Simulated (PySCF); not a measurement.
A GIAO shielding run with PySCF 2.14.0 with density-fitted response routines (density fitting, non-relativistic, gas phase) on `InChI=1S/C3H10N2Si3/c1-3-7-5(6)8-4-2/h1H,2,7-8H2,6H3`:

```
$ OMP_NUM_THREADS=1 python probes_run.py task.json out

{"job": {"kind": "nmr", "xc": "PBE0", "basis": "pcSseg-1"}, "charge": 0, "multiplicity": 1}
C     -0.790425     2.669662     1.429367
C     -1.038715     1.828855     0.607128
Si    -1.413273     0.532219    -0.664059
N     -0.524504    -0.921064    -0.266086
Si    -1.249534    -2.500564    -0.264149
Si     1.202205    -0.873100    -0.053338
N      1.678074     0.709758    -0.543032
C      2.311172     1.610003     0.038165
H     -0.575521     3.408019     2.148761
H     -1.042227     1.032774    -1.990024
H     -2.839140     0.203792    -0.575516
H     -0.605550    -3.297817     0.779810
H     -2.674293    -2.336488     0.013110
H     -1.045544    -3.145817    -1.565652
H      1.888435    -1.738362    -1.013353
H      1.500458    -1.260835     1.330608
H      2.713578     1.534976     1.052753
H      2.496044     2.550304    -0.476151
```

Hardware: 1 thread of an Arm Neoverse N1, shared host. The job also computes population analyses, field gradients.

Problem. How large is the calculation?

Solution. 84 electrons, 207 basis functions and 1136 auxiliary functions.

Problem. How long does it take, and how much memory does it need?

Solution. 88 s of wall time, with 14 SCF cycles and 5 response iterations; peak memory 0.94 GiB. Times on a shared host scatter by some tens of per cent.
